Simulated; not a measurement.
Reactions of `CCSCF`.

Gas-phase electronic energies from the program, PBE0-D4/def2-TZVP geometries. CBS: MP2 limit from def2 TZ/QZ plus the TZ coupled-cluster correction, frozen cores. This one scheme is used for every species. Functionals use def2-TZVPP. def2 core potentials past Kr. For Ge, Te outer-core shells are correlated without core-valence functions, which leaves a few kJ/mol of doubt a bond. Scalar relativity is left out up to krypton. One conformer a species, not always the lowest.

```csv
reaction,MP2/CBS(def2) (kJ/mol),B2PLYP (kJ/mol),CCSD/CBS(def2) (kJ/mol),CCSD(T)/CBS(def2) (kJ/mol)
`CCSCF` + `[CH3][Al]([NH2])[SiH3]` → `C[NH][Al]([CH3])[SiH3]` + `CSCF`,50,44,46,47
`CCSCF` → `CSC(C)F`,-12,-11,-12,-12
`CCSCF` + `[NH2][GeH]([OH])[F]` → `[CH3][Ge]([NH2])([OH])[F]` + `CSCF`,-43,-40,-43,-42
`CCSCF` + `C[NH][AlH2]` → `CC[N](C)[AlH2]` + `FCS`,31,30,28,28
`CCSCF` + `OB(O)[TeH]` → `CC[Te]B(O)O` + `FCS`,-15,-7,-11,-12
`CCSCF` + NH₃ → `NCSCF` + CH₄,39,32,36,37
```

Largest T1 diagnostic: 0.012, for `C[NH][Al]([CH3])[SiH3]`.

Wall-clock times of runs on species here: CCSD(T)/def2-TZVPP single point (15 runs), 0.55 s to 23 min each. They ran on 2 to 4 threads of various AMD EPYC and Arm Neoverse processors (where recorded), plus one NVIDIA H100 GPU for one of the runs. Some shared hosts and GPUs; development build.
